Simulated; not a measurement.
`C[SiH](C)[SiH2]F` + `[SiH3]P` → `F[SiH2]P[SiH3]` + `C[SiH2]C` at 700 K and 1 bar (cleavage of the Si–Si bond).

Isolated molecules relaxed with PBE0-D4/def2-TZVP; ΔE leaves out vibrations. CCSD(T)/CBS adds triple-zeta CCSD(T) − MP2 to the extrapolated MP2 energy (def2 sets, frozen cores). This one scheme is used for every species. Each species was taken in one conformer, which may not be the lowest.

```tsv
species	CCSD(T)/CBS energy (Eh)	H − E (kJ/mol)	S (J/(mol·K))
`C[SiH](C)[SiH2]F`	-759.55313	369.7	542.0
`[SiH3]P`	-633.00997	162.4	357.3
`F[SiH2]P[SiH3]`	-1022.56126	226.1	489.1
`C[SiH2]C`	-370.01595	305.7	403.3
```

H − E and S are ideal-gas, rigid-rotor, harmonic terms from PBE0-D4/def2-TZVP, for one conformer and one mirror image of each species. 1 Eh = 2625.50 kJ/mol, R = 8.31446 J/(mol·K).

**Question.** By hand: ΔE, ΔH, ΔS and ΔG.

**Answer.** ΔE = (-1022.56126) + (-370.01595) − (-759.55313) − (-633.00997) = -0.01411 Eh = -37.0 kJ/mol. Δ(H − E) = 226.1 + 305.7 − 369.7 − 162.4 = -0.3, so ΔH = -37.3 kJ/mol. ΔS = 489.1 + 403.3 − 542.0 − 357.3 = -6.9 J/(mol·K). ΔG = -37.3 − 700 × (-6.9)/1000 = -32.5 kJ/mol.

**Question.** By hand: the equilibrium constant, and the temperature at which ΔG would vanish if ΔH and ΔS stayed fixed.

**Answer.** log₁₀ K = −ΔG/(RT ln 10) = 2.4. ΔG = 0 at ΔH/ΔS = 5406 K, far beyond where these terms or the molecules hold.

The number of gas molecules stays the same, so ΔS is small and ΔH decides. A doubt of 5 kJ/mol in ΔE shifts log₁₀ K by 0.4 here. Other conformers and mirror images would add mixing entropy, several J/(mol·K) or more a flexible species. Modes under 60 cm⁻¹, often nearly free rotors, make the harmonic entropy too high. These are equilibria of isolated gas molecules and say nothing of rates. Largest T1 diagnostic: 0.013 (customary marks: 0.02 for closed shells, 0.045 for open ones).

Wall times of runs on species here (7 to 14 atoms): PBE0-D4/def2-TZVP relaxation (4 runs), 10 s to 2.1 min each; PBE0-D4/def2-TZVP vibrational analysis (4 runs), 87 s to 6.3 min each. They ran on 2 to 4 threads of Arm Neoverse N1 or Arm Neoverse V1 (where recorded). Some hosts were shared, so the times are rough. The program was a development build.
